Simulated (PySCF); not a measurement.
Order these species by their calculated properties.

Species are written as SMILES; each is one conformer at its optimised geometry, gas phase, non-relativistic unless stated; the electronic structure was computed with PySCF and density fitting.

The conformers computed, where there is a choice (atom-mapped SMILES and torsion angles):
- `[CH3:1][O:2][CH2:3][CH2:4][O:5][C:6]([F:7])([F:8])[F:9]`: C1–O2–C3–C4 75°, O2–C3–C4–O5 173°, C3–C4–O5–C6 173°, C4–O5–C6–F7 -61°
- `[F:1][CH2:2][C+:3]1[O:4][C@@H:5]([F:6])[C@H:7]([CH2:8][F:9])[O:10]1`: F1–C2–C3–O4 -2°, C5–C7–C8–F9 -49°
- `[CH3:1]/[CH:2]=[CH:3]\[C:4](=[O:5])[O:6][CH3:7]`: C2–C3–C4–O5 0°, C3–C4–O6–C7 180°
- `[CH3:1][O:2][C@H:3]([F:4])[CH2:5][O:6][CH:7]([F:8])[F:9]`: C1–O2–C3–F4 -67°, O2–C3–C5–O6 -163°, C3–C5–O6–C7 -83°, C5–O6–C7–F8 -74°
- `[F:1][SiH2:2][P:3]([SiH3:4])[SiH2:5][Cl:6]`: F1–Si2–P3–Si4 74°, Si2–P3–Si5–Cl6 -54°
- `[CH3:1][O:2]/[CH:3]=[CH:4]\[CH2:5][CH:6]=[O:7]`: C1–O2–C3–C4 -171°, C3–C4–C5–C6 -100°, C4–C5–C6–O7 -128°
- `[CH3:1][N:2]([CH3:3])[C:4](=[O:5])[CH2:6][O:7][CH:8]=[O:9]`: C1–N2–C4–O5 -4°, N2–C4–C6–O7 -173°, C4–C6–O7–C8 71°, C6–O7–C8–O9 8°
- `[CH2:1]=[CH:2][O:3][C:4](=[CH2:5])[CH2:6][OH:7]`: C1–C2–O3–C4 160°, C2–O3–C4–C5 -21°, O3–C4–C6–O7 -53°, H–O7–C6–C4 51°

The conformers of `[H]/N=C\[C@H]1C=NCC1` and `C#CC1=CCCCC1` aren't listed.

Question: Rank by lowest triplet excitation (Tamm–Dancoff), lowest first (TDA PBE0/def2-SVPD at GFN2-xTB geometries).
A. `COCCOC(F)(F)F`
B. `CO[C@H](F)COC(F)F`
C. `C(/CC=O)=C/OC`
D. `C/C=C\C(=O)OC`
E. `Cc1cccc(C)c1`
F. `CC1(F)CC1`
G. `FC[C+]1O[C@@H](F)[C@H](CF)O1`
H. `F[SiH2]P([SiH3])[SiH2]Cl`

Answer: C (3.58 eV), D (3.80 eV), E (4.06 eV), H (5.00 eV), G (5.73 eV), A (7.05 eV), F (7.36 eV), B (8.00 eV).

Question: Give the two extremes of that set in kJ/mol.

Answer: `CO/C=C\CC=O`: 345 kJ/mol; `CO[C@H](F)COC(F)F`: 772 kJ/mol.

Question: Rank by HOMO energy, highest first (PBE0/def2-SVPD at GFN2-xTB geometries).
A. `FC[C+]1O[C@@H](F)[C@H](CF)O1`
B. `C/C=C\C(=O)OC`
C. `C#CC1=CCCCC1`
D. `Cc1cccc(C)c1`
E. `Cc1nccn1C`
F. `FC=C(C)C`
G. `[H]/N=C\[C@H]1C=NCC1`
H. `CO[C@H](F)COC(F)F`

Answer: E (-6.28 eV), C (-6.61 eV), D (-6.80 eV), F (-6.99 eV), G (-7.41 eV), B (-7.85 eV), H (-8.92 eV), A (-14.91 eV).

Question: Rank by HOMO–LUMO gap, lowest first (PBE0/def2-SVPD at GFN2-xTB geometries).
A. `COCCOC(F)(F)F`
B. `CO/C=C\CC=O`
C. `FC[C+]1O[C@@H](F)[C@H](CF)O1`
D. `CC1(F)CC1`
E. `C/C=C\C(=O)OC`
F. `CO[C@H](F)COC(F)F`
G. `Cc1nccn1C`
H. `CN(C)C(=O)COC=O`

Answer: B (6.00 eV), E (6.62 eV), G (6.74 eV), H (7.41 eV), C (7.52 eV), A (8.54 eV), D (8.73 eV), F (9.49 eV).

Question: Rank by lowest singlet excitation, lowest first (TDDFT PBE0/def2-SVPD at GFN2-xTB geometries).
A. `O(C=C)C(=C)CO`
B. `CO/C=C\CC=O`
C. `Cc1nccn1C`
D. `C/C=C\C(=O)OC`
E. `C(#C)C1=CCCCC1`
F. `CC1(F)CC1`
G. `FC[C+]1O[C@@H](F)[C@H](CF)O1`
H. `CO[C@H](F)COC(F)F`

Answer: B (4.23 eV), D (4.85 eV), E (5.56 eV), C (5.72 eV), A (5.93 eV), G (6.31 eV), F (7.52 eV), H (8.22 eV).

Question: Rank by dipole moment, lowest first (PBE0/def2-SVPD at GFN2-xTB geometries).
A. `Cc1cccc(C)c1`
B. `CO/C=C\CC=O`
C. `CC(C)=CF`
D. `CN(C)C(=O)COC=O`
E. `FC(F)OC[C@H](OC)F`
F. `C/C=C\C(=O)OC`
G. `c1(nccn1C)C`
H. `COCCOC(F)(F)F`

Answer: A (0.36 D), F (1.31 D), C (1.78 D), H (2.56 D), E (3.80 D), G (4.00 D), D (4.56 D), B (4.74 D).

Question: Rank by electronic spatial extent ⟨r²⟩ about the centre of nuclear charge, highest first (PBE0/def2-SVPD at GFN2-xTB geometries).
A. `CO/C=C\CC=O`
B. `C/C=C\C(=O)OC`
C. `COCCOC(F)(F)F`
D. `CN(C)C(=O)COC=O`
E. `Cc1nccn1C`
F. `C=COC(=C)CO`

Answer: C (1672 bohr²), D (1308 bohr²), A (1106 bohr²), B (931 bohr²), F (906 bohr²), E (684 bohr²).

Question: By how much do the two ends of that ranking differ?

Answer: By 988 bohr², between `COCCOC(F)(F)F` and `Cc1nccn1C`.

Cost: 14 timed runs behind this (TDDFT PBE0/def2-SVPD; inputs of 12 to 18 atoms) needed 12 to 82 s of wall time each (median 39 s), on one thread of various AMD EPYC, Arm Neoverse and Intel Xeon processors. The hosts were shared with other jobs.
